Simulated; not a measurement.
A set of 12 reactions (isomerisation), with CCSD(T)/CBS values in kJ/mol:

```
                                   reaction      ΔE
                 `CNCC=C=N` → `C/N=C\C=N\C`   -28.2
                        `NC(F)CO` → `NCOCF`    38.8
 `B[N]1[AlH][CH]1O` → `N[BH][Al]1[CH2][O]1`   -89.1
                `CB1C=C1CF` → `CC1=CB(F)C1`  -201.5
         `OC[CH2][InH2]` → `C[O][InH][CH3]`   -54.9
           `C=CC(=C)[SiH3]` → `C#CC[SiH2]C`    10.9
   `[SiH3][SiH]1CBC1` → `BC1C[SiH2][SiH2]1`    79.5
`NC([SiH3])[SiH2]Cl` → `CN([SiH3])[SiH2]Cl`  -131.3
           `FCB1N[SiH2]1` → `C=NB(F)[SiH3]`  -122.9
              `OC(O)C[SiH3]` → `OCOC[SiH3]`    80.7
              `OC(O)C[SiH3]` → `COC[SiH2]O`   -59.0
                `B[SiH2]OC` → `BC(O)[SiH3]`    62.8
```

Gas-phase electronic energies from the program, PBE0-D4/def2-TZVP geometries. CBS: MP2 limit from def2 TZ/QZ plus the TZ coupled-cluster correction, frozen cores. DFT in def2-TZVPP. B3LYP here is the variant with VWN-RPA as its local correlation; programs differ in this. def2 core potentials past Kr. For In outer-core shells are correlated without core-valence functions, which leaves a few kJ/mol of doubt a bond. One conformer a species, not always the lowest. Close contacts that the SMILES don't draw, and that count in the energies: In···O 2.48 Å in `OC[CH2][InH2]`.

**Question.** Give the mean, mean absolute and largest difference (level minus CCSD(T)/CBS, kJ/mol) for: PBE-D4, r2SCAN-D4, B3LYP-D4, B2PLYP, PBE, r2SCAN, PBE0, HF/def2-TZVPP, SCS-MP2/def2-TZVPP, CCSD(T)/def2-TZVPP, SCS-MP2/def2-QZVPP, HF/CBS(def2), MP2/CBS(def2), CCSD/CBS(def2). (An estimate is asked.)

**Answer.** The program gave:
```csv
level,mean,mean absolute,largest
PBE-D4,1.1,8.3,-20.4
r2SCAN-D4,1.5,5.2,11.9
B3LYP-D4,-1.1,6.4,-14.9
B2PLYP,-2.2,5.1,-9.7
PBE,0.5,8.9,-18.3
r2SCAN,1.4,5.3,12.2
PBE0,2.5,6.3,11.0
HF/def2-TZVPP,-1.1,14.2,35.0
SCS-MP2/def2-TZVPP,-2.2,4.3,-8.1
CCSD(T)/def2-TZVPP,-0.4,1.9,-5.1
SCS-MP2/def2-QZVPP,-2.1,4.2,-8.5
HF/CBS(def2),-1.6,14.8,36.1
MP2/CBS(def2),-0.5,5.1,-14.4
CCSD/CBS(def2),0.3,1.8,6.2
```

The largest T1 diagnostic in the set is 0.017, for `N[BH][Al]1[CH2][O]1` (customary mark 0.02).

CCSD(T)/CBS is a level of theory with its own doubt, and the functionals carry their triple-zeta basis error, so these figures describe this set and don't rank the functionals.

Wall-clock times of runs on species here (10 to 14 atoms): PBE-D4/def2-TZVPP single point (23 runs), 1.3 to 4.1 s each; PBE0-D4/def2-TZVPP single point (23 runs), 1.7 to 5.5 s each; r2SCAN-D4/def2-TZVPP single point (23 runs), 2.1 to 8.5 s each; MP2/def2-QZVPP single point (23 runs), 11 to 49 s each; PBE0-D4/def2-TZVP vibrational analysis (12 runs), 87 s to 3.9 min each; CCSD(T)/def2-TZVPP single point (23 runs), 70 s to 18 min each. They ran on 2 to 4 threads of various AMD EPYC, Arm Neoverse and Intel Xeon processors (where recorded). Some hosts were shared, so the times are rough. The program was a development build.
